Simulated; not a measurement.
Excited configurations of Th XXXV: one electron is placed in a higher orbital outside [Kr] 4d10 4f9. The ground configuration is [Kr] 4d10 4f10. All-electron calculation, Dirac Kohn-Sham, PBEsol, spin-unpolarised, spherical densities, finite nucleus; open shells fill j = l - 1/2 first; Fermi nuclear charge, rms radius 5.7848 fm. Program: a radial shooting solver on a logarithmic mesh with Libxc functionals. Excitation = E - E(ground); binding = E(ion) - E, where the ion is the core of charge +35; n* = 35/sqrt(2 binding) in atomic units. These energies are relativistic, and a one-electron ion of charge +35 with no core already has n* below n in this formula (Dirac formula, point nucleus: 5s1/2 4.972, 5p1/2 4.972, 5d3/2 4.989, 6s1/2 5.971, 6p1/2 5.971, 6d3/2 5.988, 6f5/2 5.993, 7p1/2 6.970). The quantum defect is therefore taken as that value minus n*, so that it holds no relativistic shift of the bare ion.

outer orbital  excitation (eV)  binding (eV)     n*  quantum defect  <r> (bohr)
5s1/2                   194.67        1207.5  3.715           1.256      0.6031
5p1/2                   260.45        1141.7  3.821           1.151      0.6122
5d3/2                   441.77        960.36  4.166           0.823      0.6737
6s1/2                   658.65        743.49  4.735           1.236      0.9705
6p1/2                   692.03        710.10  4.845           1.126      0.9901
6d3/2                   782.84        619.30  5.188           0.800       1.082
6f5/2                   855.12        547.01  5.520           0.473       1.140
7p1/2                   915.15        486.98  5.850           1.120       1.449

The Delta-SCF ionisation energy is 1402.1 eV (NIST Atomic Spectra Database: 1380 eV, theoretical). Self-interaction in the functional shifts the binding energies and quantum defects, so they are the method's values and not measured ones. Spin polarisation and multiplet splitting are left out, so open shells lie too high by an amount that depends on their filling.

Beside tabulated values, note that spin-unpolarised runs miss the spin-polarisation part of the exchange energy of open shells.

Timing: 10 timed runs behind this took 0.08 to 0.1 s of wall time each (median 0.09 s), on one thread (processor not recorded).
